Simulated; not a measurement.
`C[SiH](N)[GaH2]` + `PP` → `P[PH][GaH2]` + `C[SiH2]N` at 500 K and 1 bar (cleavage of the Ga–Si bond).

Computed with an electronic-structure code on PBE0-D4/def2-TZVP structures; ΔE is electronic, products minus reactants. CBS: MP2 limit from def2 TZ/QZ plus the TZ coupled-cluster correction, frozen cores. This one scheme is used for every species. For Ga outer-core shells are correlated without core-valence functions, which leaves a few kJ/mol of doubt a bond. Scalar relativity is left out up to krypton. One conformer a species, not always the lowest.

| species | CCSD(T)/CBS energy (Eh) | H − E (kJ/mol) | S (J/(mol·K)) |
| --- | --- | --- | --- |
| `C[SiH](N)[GaH2]` | -2310.60928 | 277.8 | 452.2 |
| `PP` | -684.26248 | 120.2 | 310.6 |
| `P[PH][GaH2]` | -2608.80809 | 150.3 | 390.6 |
| `C[SiH2]N` | -386.08232 | 247.9 | 360.4 |

H − E and S are ideal-gas, rigid-rotor, harmonic terms from PBE0-D4/def2-TZVP, for one conformer and one mirror image of each species. 1 Eh = 2625.50 kJ/mol, R = 8.31446 J/(mol·K).

Task: By hand: ΔE, ΔH, ΔS and ΔG.

Result: ΔE = (-2608.80809) + (-386.08232) − (-2310.60928) − (-684.26248) = -0.01865 Eh = -49.0 kJ/mol. Δ(H − E) = 150.3 + 247.9 − 277.8 − 120.2 = 0.2, so ΔH = -48.8 kJ/mol. ΔS = 390.6 + 360.4 − 452.2 − 310.6 = -11.8 J/(mol·K). ΔG = -48.8 − 500 × (-11.8)/1000 = -42.9 kJ/mol.

Task: By hand: the equilibrium constant, and the temperature at which ΔG would vanish if ΔH and ΔS stayed fixed.

Result: log₁₀ K = −ΔG/(RT ln 10) = 4.5. ΔG = 0 at ΔH/ΔS = 4136 K, far beyond where these terms or the molecules hold.

The number of gas molecules stays the same, so ΔS is small and ΔH decides. A doubt of 5 kJ/mol in ΔE shifts log₁₀ K by 0.5 here. Other conformers and mirror images would add mixing entropy, several J/(mol·K) or more a flexible species. These are equilibria of isolated gas molecules and say nothing of rates. Largest T1 diagnostic: 0.014 (customary marks: 0.02 for closed shells, 0.045 for open ones).

Wall times of runs on species here (6 to 12 atoms): PBE0-D4/def2-TZVP relaxation (4 runs), 7 to 72 s each; PBE0-D4/def2-TZVP vibrational analysis (4 runs), 17 s to 2.8 min each. They ran on 2 to 4 threads of Arm Neoverse V1 or Arm Neoverse V2 (where recorded). Some hosts were shared with other jobs. The program was a development build.
